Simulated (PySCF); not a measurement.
CHCl2, charge +1, singlet, at a GFN2-xTB geometry (a state made from the parent by changing its charge). Base run: DF-HF/STO-3G (PySCF).

Here is a job for PySCF.
```python
from pyscf import gto, scf

mol = gto.Mole()
mol.atom = '''
    Cl   -1.43456791   -0.16093157    0.09373424
    C    -0.00371630    0.60436866   -0.03275166
    Cl    1.43649532   -0.15251592   -0.07674804
    H    -0.01046814    1.70239539   -0.09225541
'''
mol.basis = 'sto-3g'
mol.charge = 1
mol.verbose = 4
mol.build()

mf = scf.RHF(mol)
mf = mf.density_fit(auxbasis='def2-universal-jkfit')
mf.kernel()
mf.analyze()
```

The base run was repeated with changes; each row names its change, and settings that it needs were set with it.

```json
[
 {"change": "base", "basis functions": "24", "E (Eh)": "-946.77254", "HOMO (eV)": "-19.81", "HOMO-LUMO gap (eV)": "13.80"},
 {"change": "basis = LANL2DZ", "basis functions": "27", "E (Eh)": "-67.42832", "HOMO (eV)": "-20.20", "HOMO-LUMO gap (eV)": "13.05"},
 {"change": "basis = def2-SV(P)", "basis functions": "52", "E (Eh)": "-956.76410", "HOMO (eV)": "-19.83", "HOMO-LUMO gap (eV)": "13.23"},
 {"change": "basis = 6-31G**", "basis functions": "55", "E (Eh)": "[?]", "HOMO (eV)": "-19.74", "HOMO-LUMO gap (eV)": "[?]"},
 {"change": "basis = pc-1", "basis functions": "55", "E (Eh)": "-957.04232", "HOMO (eV)": "-19.85", "HOMO-LUMO gap (eV)": "13.14"},
 {"change": "basis = 6-311G**", "basis functions": "76", "E (Eh)": "-957.11116", "HOMO (eV)": "-19.74", "HOMO-LUMO gap (eV)": "13.19"},
 {"change": "basis = def2-SVPD", "basis functions": "[?]", "E (Eh)": "[?]", "HOMO (eV)": "[?]", "HOMO-LUMO gap (eV)": "13.19"},
 {"change": "basis = aug-cc-pVDZ", "basis functions": "86", "E (Eh)": "-957.10837", "HOMO (eV)": "-19.74", "HOMO-LUMO gap (eV)": "13.28"},
 {"change": "basis = 6-311++G**", "basis functions": "89", "E (Eh)": "-957.11668", "HOMO (eV)": "-19.72", "HOMO-LUMO gap (eV)": "13.18"},
 {"change": "basis = def2-TZVP", "basis functions": "[?]", "E (Eh)": "[?]", "HOMO (eV)": "-19.70", "HOMO-LUMO gap (eV)": "13.28"},
 {"change": "basis = cc-pV(T+d)Z", "basis functions": "[?]", "E (Eh)": "[?]", "HOMO (eV)": "-19.70", "HOMO-LUMO gap (eV)": "[?]"},
 {"change": "basis = aug-cc-pVTZ", "basis functions": "169", "E (Eh)": "-957.15148", "HOMO (eV)": "-19.70", "HOMO-LUMO gap (eV)": "13.29"},
 {"change": "basis = cc-pVQZ", "basis functions": "203", "E (Eh)": "-957.16189", "HOMO (eV)": "-19.70", "HOMO-LUMO gap (eV)": "13.29"}
]
```

Q: Fill in the missing entries.

A: 
- basis = 6-31G**, E (Eh): -957.05173
- basis = 6-31G**, HOMO-LUMO gap (eV): 13.16
- basis = def2-SVPD, basis functions: 82
- basis = def2-SVPD, E (Eh): -956.78053
- basis = def2-SVPD, HOMO (eV): -19.78
- basis = def2-TZVP, basis functions: 111
- basis = def2-TZVP, E (Eh): -957.13733
- basis = cc-pV(T+d)Z, basis functions: 122
- basis = cc-pV(T+d)Z, E (Eh): -957.15397
- basis = cc-pV(T+d)Z, HOMO-LUMO gap (eV): 13.27

Totals compare only among sets that treat the same electrons; sets with core potentials leave the core out.
